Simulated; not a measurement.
Reactions of CH4BFO, SMILES `CB(O)F`.

Gas-phase electronic energies from the program, PBE0-D4/def2-TZVP geometries. CBS: MP2 limit from def2 TZ/QZ plus the TZ coupled-cluster correction, frozen cores. This one scheme is used for every species, atoms too. Functionals use def2-TZVPP. No spin–orbit coupling; open shells (•) take unrestricted orbitals. Spin–orbit coupling would lower the free atoms: a little for B, C, F, O. def2 core potentials past Kr. Bonds to In are less sure, by a few kJ/mol each and by 10 to 20 or more in all where they break to atoms, as the def2 sets lack core-valence functions. Each species was taken in one conformer, which may not be the lowest.

| reaction | CCSD(T)/CBS(def2) (kJ/mol) |
| --- | --- |
| `CB(O)F` + `CC(C)O[SiH]` → `CC(C)OB(O)F` + `C[SiH]` | 29 |
| `CB(O)F` + silanol → `OB(F)O[SiH3]` + CH₄ | -123 |
| `CB(O)F` + `[SiH3]S` → `OB(F)S[SiH3]` + CH₄ | -54 |
| `CB(O)F` → `OCBF` | 256 |
| `CB(O)F` + H₂ → `CBO` + H–F | ? |
| `CB(O)F` + `[InH3]` → `O[B](F)[InH2]` + CH₄ | 22 |
| `CB(O)F` + CH₃OH → `COB(C)F` + H₂O | 0 |
| `CB(O)F` + `[F][AlH2]` → `O[B](F)[AlH][F]` + CH₄ | 36 |
| `CB(O)F` + ethanol → `CCOB(C)F` + H₂O | ? |
| `CB(O)F` → B• + C• + F• + 4 H• + O• | ? |

Fill in the missing values. (Estimate.)

Computed: `CB(O)F` + H₂ → `CBO` + H–F: +130.2 kJ/mol; `CB(O)F` + ethanol → `CCOB(C)F` + H₂O: -7.5 kJ/mol; `CB(O)F` → B• + C• + F• + 4 H• + O•: +3369.7 kJ/mol.

Largest T1 diagnostic: 0.014, for `O[B](F)[InH2]`.

Wall times of runs on species here (2 to 15 atoms): PBE0-D4/def2-TZVPP single point (22 runs), 0.05 to 8 s each on 2 to 4 threads, plus one NVIDIA H100 GPU for 2 of the runs; PBE0-D4/def2-TZVP vibrational analysis (18 runs), 0.15 s to 4.2 min each on 2 to 4 threads. They ran on various AMD EPYC and Arm Neoverse processors (where recorded). Some hosts and some GPUs were shared with other jobs. The program was a development build.
